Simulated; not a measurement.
Values are calculated unless marked as measured or tabulated.
Species: Lu+. Configuration: [Kr] 4d10 4f14 5s1 5p6 6s2 6p1 (not the ground configuration).

Code: a radial shooting solver on a logarithmic mesh with Libxc functionals. Model: Dirac Kohn-Sham, LDA (Slater exchange, Perdew-Wang correlation), spin-unpolarised, spherical densities, finite nucleus; open shells fill j = l - 1/2 first; Fermi nuclear charge, rms radius 5.37 fm.

Energy parts (eV):
| part | energy |
|---|---|
| total | -396408.25 |
| kinetic | 441599.19 |
| electron-nucleus | -984738.10 |
| Hartree | 154690.50 |
| exchange-correlation | -7959.84 |

Orbitals (lengths in bohr, moments of r in powers of bohr; r(max) is where P^2 peaks):
orbital  occ.  eigenvalue (eV)   r(max)      <r>   <1/r>
1s1/2       2        -63106.69  0.01214  0.01934   82.12
2s1/2       2        -10751.88  0.06955  0.08130   19.87
2p1/2       2        -10268.65  0.05193  0.06743   19.85
2p3/2       4        -9152.385  0.05846  0.07504   16.95
3s1/2       2        -2448.975   0.1962   0.2124   7.283
3p1/2       2        -2234.257   0.1839   0.2021   7.205
3p3/2       4        -1996.223   0.1975   0.2164   6.459
3d3/2       4        -1629.671   0.1551   0.1899   6.351
3d5/2       6        -1577.645   0.1589   0.1943   6.172
4s1/2       2        -500.6284   0.4468   0.4783   3.053
4p1/2       2        -413.1497   0.4475   0.4852   2.945
4p3/2       4        -358.8289   0.4764   0.5182   2.682
4d3/2       4        -214.5418   0.4759   0.5413   2.462
4d5/2       6        -204.6273   0.4852   0.5529   2.398
4f5/2       6         -27.6942   0.4652   0.6998   1.862
4f7/2       8         -26.1464   0.4707   0.7129   1.832
5s1/2       1         -77.4890    1.038    1.156   1.160
5p1/2       2         -52.6171    1.122    1.282   1.034
5p3/2       4         -45.1729    1.206    1.383  0.9453
6s1/2       2         -13.4369    2.682    3.023  0.4211
6p1/2       1          -8.6545    3.211    3.659  0.3453
6p3/2       0          -7.8309    3.448    3.909  0.3221

The highest occupied level is 6p1/2 at -8.655 eV. Summed over all electrons, <r^2> = 65.27 bohr^2, which gives a Langevin (diamagnetic) susceptibility term of -51.7 x 10^-6 cm^3/mol.

Run time: the calculation behind this needed 0.13 s of wall time on one thread (processor not recorded).
